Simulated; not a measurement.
## A relaxation, step by step

CH7FN2Si, closed shell, PBE0-D4/def2-TZVP. Settings:

```yaml
hamiltonian: {xc: pbe0, dispersion: d4}
relax: {f_tol: 0.005, max_steps: 200}
```

Start, a step off a saddle point along its unstable mode:

| atom | x (Å) | y (Å) | z (Å) |
| --- | --- | --- | --- |
| H1 | 0.9333 | -1.4845 | -1.0013 |
| N2 | 0.5150 | -1.2412 | -0.1404 |
| C3 | 0.0403 | 0.0048 | -0.0679 |
| Si4 | -0.8221 | 0.5559 | 1.5302 |
| N5 | 0.1656 | 0.7584 | -1.1151 |
| H6 | 0.7440 | 0.1245 | -1.9966 |
| F7 | 1.2279 | -0.6146 | -2.5389 |
| H8 | 0.4981 | -1.8784 | 0.6297 |
| H9 | -2.2869 | 0.5018 | 1.3008 |
| H10 | -0.3897 | 1.9452 | 1.8153 |
| H11 | -0.4321 | -0.3714 | 2.6249 |
| H12 | -0.1938 | 1.6996 | -1.0409 |

```
               step  energy less the last (meV)  largest force component (eV/Å)
                  1                       284.9                           1.626
                  2                       105.7                           0.766
                  3                        65.8                           0.508
                  4                        30.0                           0.301
                  5                         9.3                           0.216
 6 (rejected trial)                        10.8                           0.224
                  7                         4.9                           0.138
 8 (rejected trial)                         6.2                           0.337
                  9                         2.3                           0.098
                 10                         1.9                           0.080
11 (rejected trial)                         2.6                           0.065
                 12                         1.3                           0.018
                 13                         1.3                           0.049
                 14                         1.0                           0.019
                 15                         0.7                           0.041
                 16                         0.5                           0.040
                 17                         0.3                           0.034
                 18                         0.1                           0.030
                 19                         0.1                           0.022
                 20                         0.0                           0.009
                 21                         0.0                           0.005
                 22                         0.0                           0.004
```

Step 5, positions (Å) and forces (eV/Å):

```json
{"atom": "H1", "x": "0.937", "y": "-1.534", "z": "-0.995", "Fx": "-0.068", "Fy": "-0.045", "Fz": "0.216"}
{"atom": "N2", "x": "0.486", "y": "-1.242", "z": "-0.128", "Fx": "0.031", "Fy": "0.106", "Fz": "-0.210"}
{"atom": "C3", "x": "0.031", "y": "0.021", "z": "-0.052", "Fx": "-0.111", "Fy": "0.139", "Fz": "0.157"}
{"atom": "Si4", "x": "-0.836", "y": "0.559", "z": "1.558", "Fx": "0.026", "Fy": "-0.017", "Fz": "-0.044"}
{"atom": "N5", "x": "0.149", "y": "0.811", "z": "-1.064", "Fx": "0.121", "Fy": "-0.212", "Fz": "-0.125"}
{"atom": "H6", "x": "0.862", "y": "0.059", "z": "-2.225", "Fx": "-0.070", "Fy": "0.136", "Fz": "0.056"}
{"atom": "F7", "x": "1.308", "y": "-0.667", "z": "-2.719", "Fx": "0.052", "Fy": "-0.039", "Fz": "-0.094"}
{"atom": "H8", "x": "0.462", "y": "-1.845", "z": "0.670", "Fx": "0.035", "Fy": "-0.072", "Fz": "-0.004"}
{"atom": "H9", "x": "-2.304", "y": "0.478", "z": "1.360", "Fx": "-0.003", "Fy": "-0.003", "Fz": "-0.007"}
{"atom": "H10", "x": "-0.442", "y": "1.959", "z": "1.847", "Fx": "0.001", "Fy": "0.000", "Fz": "-0.007"}
{"atom": "H11", "x": "-0.435", "y": "-0.341", "z": "2.670", "Fx": "0.006", "Fy": "-0.006", "Fz": "0.011"}
{"atom": "H12", "x": "-0.218", "y": "1.741", "z": "-0.923", "Fx": "-0.020", "Fy": "0.012", "Fz": "0.050"}
```

Last step (22):

```tsv
atom	x (Å)	y (Å)	z (Å)
H1	0.8437	-1.5849	-1.0056
N2	0.3863	-1.2819	-0.1525
C3	0.0287	0.0111	-0.0412
Si4	-0.8354	0.5643	1.5605
N5	0.2276	0.8117	-1.0312
H6	0.9146	0.1031	-2.2110
F7	1.3393	-0.5991	-2.7620
H8	0.3431	-1.9032	0.6319
H9	-2.2854	0.2703	1.4502
H10	-0.6159	2.0231	1.7030
H11	-0.2710	-0.1749	2.7195
H12	-0.0756	1.7606	-0.8616
```

The run took about 21 s on 8 CPU threads of an Intel Xeon 6975P-C (shared host).
